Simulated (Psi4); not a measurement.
Input for Psi4:
```
memory 2 GB

molecule mol {
0 1
Si    0.035461   -0.433480   -0.370373
C     1.457530    0.738733    0.087122
C    -1.522904    0.060402    0.595673
H     0.407409   -1.814471   -0.032555
H    -0.230713   -0.345479   -1.812943
H     1.215766    1.770295   -0.153907
H     2.365254    0.481517   -0.450450
H     1.682822    0.695107    1.149198
H    -2.356130   -0.593044    0.355159
H    -1.827838    1.077587    0.365422
H    -1.360782    0.002399    1.668527
}

set {
  basis sto-3g
  reference rks
}

energy('b3lyp')
print_variables()
```

Problem. Estimate the total energy that Psi4 1.11 with B3LYP/STO-3G returns for this input.

Solution. -366.2576 Eh

Problem. What is the computed number of basis functions (B3LYP/STO-3G)?

Solution. 27

Problem. Give the nuclear repulsion energy at the level B3LYP/STO-3G.

Solution. 113.5301 Eh
